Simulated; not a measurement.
An input meant for TiCl₄ (charge 0, singlet; atoms displaced at random, 0.08 Å in each coordinate).

```yaml
crystal:
  periodic: [true, true, true]
  atoms:
    - {symbol: Ti, position_ang: [-0.145998, 0.030046, 0.062380]}
    - {symbol: Cl, position_ang: [-0.035234, 0.070854, 2.325686]}
    - {symbol: Cl, position_ang: [2.053815, 0.038994, -0.758934]}
    - {symbol: Cl, position_ang: [-1.173122, 1.749074, -0.683190]}
    - {symbol: Cl, position_ang: [-0.999810, -1.943862, -0.628357]}
basis:
  gaussian: {orbitals: cc-pVTZ}
hamiltonian: {xc: {name: SVWN5}}
scf: {omitted_lower_state_checks: [starts]}
output: {forces: true}
```

```sh
$ dft run in.yaml --threads 2 --pin off --events-out ev --progress --plain --max-ram 4352MiB
```

Output, abridged:

```
Error: YAML parse error: error: line 2 column 3: crystal: missing field `lattice` (a structure is typed as `lattice` and `atoms`, a molecule's as `atoms` in Å alone, or read from a run's directory, `checkpoint`)
 --> <input>:2:3
1 | crystal:
2 |   periodic: [true, true, true]
3 |   atoms:
4 |     - {symbol: Ti, position_ang: [-0.145998, 0.030046, 0.062380]}
```

Task: What is wrong with this run?

Result: The species is marked periodic without a cell. The program refused the input.

Timing: the run behind this (5 atoms in its input) lasted 0.05 s of wall time on 2 threads of Intel Xeon 6975P-C. The host was shared, and the program was a development build.
